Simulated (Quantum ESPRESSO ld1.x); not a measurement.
Values are calculated unless marked as measured or tabulated.
Q: The aim is the protactinium ion Pa3+ in [Rn] 5f2. What will ld1.x (Quantum ESPRESSO 7.5) do with this input?

```
 &input
    zed=91.0,
    iswitch=1,
    rel=0,
    lsd=1,
    dft='BLYP',
    config='[Rn] 5f2',
    prefix='ld1',
    max_out_wfc=37,
    file_charge='ld1.rho',
 /
```

A: Silently wrong. The run ends normally, but in this build (ld1.x 7.5) Etot and Exc of a spin-polarised run lack the gradient corrections of exchange and correlation and come out near their LSDA values (nitrogen, PBE: -54.132 hartree against -54.536 from two other codes). The eigenvalues and orbitals are those of the GGA; the energies must not be used.

Output (excerpt):

```
     Program LD1 v.7.5 starts

     --------------------------- All-electron run ----------------------------

     atomic number is 91.00
     dft =BLYP   lsd =1 sic =0 latt =0  beta=0.20 tr2=1.0E-14
     Exchange-correlation= BLYP
                           (   1   3   1   3   0   0   0)
     mesh =2015 r(mesh) =  99.59784 a.u. xmin = -7.00 dx = 0.00800
     1 Ry =  13.60569312 eV

     n l     nl                  e(Ry)          e(Ha)          e(eV)
     1 0     1S 1( 1.00)     -7219.1672     -3609.5836    -98221.7730
     2 0     2S 1( 1.00)     -1250.0115      -625.0057    -17007.2726
     2 1     2P 1( 3.00)     -1208.9359      -604.4680    -16448.4111
     3 0     3S 1( 1.00)      -314.6706      -157.3353     -4281.3120
     3 1     3P 1( 3.00)      -294.6318      -147.3159     -4008.6701
     4 0     4S 1( 1.00)       -79.7944       -39.8972     -1085.6588
     4 1     4P 1( 3.00)       -70.5961       -35.2980      -960.5088
     3 2     3D 1( 5.00)      -257.1820      -128.5910     -3499.1397
     5 0     5S 1( 1.00)       -18.5518        -9.2759      -252.4096
     5 1     5P 1( 3.00)       -15.0384        -7.5192      -204.6078
     4 2     4D 1( 5.00)       -53.4605       -26.7302      -727.3666
     6 0     6S 1( 1.00)        -4.1451        -2.0726       -56.3974
     5 2     5D 1( 5.00)        -8.9340        -4.4670      -121.5534
     4 3     4F 1( 7.00)       -29.7744       -14.8872      -405.1012
     6 1     6P 1( 3.00)        -3.1447        -1.5724       -42.7859
     5 3     5F 1( 2.00)        -2.2247        -1.1124       -30.2689
     1 0     1S 2( 1.00)     -7219.1672     -3609.5836    -98221.7732
     2 0     2S 2( 1.00)     -1250.0105      -625.0052    -17007.2592
     2 1     2P 2( 3.00)     -1208.9354      -604.4677    -16448.4042
     3 0     3S 2( 1.00)      -314.6527      -157.3264     -4281.0687
     3 1     3P 2( 3.00)      -294.6155      -147.3077     -4008.4477
     4 0     4S 2( 1.00)       -79.7879       -39.8939     -1085.5691
     4 1     4P 2( 3.00)       -70.5890       -35.2945      -960.4128
     3 2     3D 2( 5.00)      -257.1702      -128.5851     -3498.9788
     5 0     5S 2( 1.00)       -18.4899        -9.2449      -251.5676
     5 1     5P 2( 3.00)       -14.9720        -7.4860      -203.7050
     4 2     4D 2( 5.00)       -53.4519       -26.7259      -727.2497
     6 0     6S 2( 1.00)        -4.0841        -2.0420       -55.5666
     5 2     5D 2( 5.00)        -8.8586        -4.4293      -120.5279
     4 3     4F 2( 7.00)       -29.7605       -14.8803      -404.9125
     6 1     6P 2( 3.00)        -3.0952        -1.5476       -42.1129
     5 3     5F 2( 0.00)        -2.1478        -1.0739       -29.2224

     final scf error:  5.9E-15 reached in  40 iterations

     Etot =  -49991.282744 Ry,  -24995.641372 Ha, -680166.051836 eV
     Total magnetization:    2.00 Bohr mag.

     Ekin =   50013.031695 Ry,   25006.515848 Ha,  680461.961395 eV
     Encl = -118522.497603 Ry,  -59261.248802 Ha,-1612580.730558 eV
     Eh   =   19343.377137 Ry,    9671.688568 Ha,  263180.053288 eV
     Exc  =    -825.193973 Ry,    -412.596986 Ha,  -11227.335961 eV
```

Run on one thread of a shared host, so times are rough (Intel(R) Xeon(R) Processor @ 2.60GHz): 0.66 s of CPU time, 1 s wall, 40 iterations on 2015 mesh points.
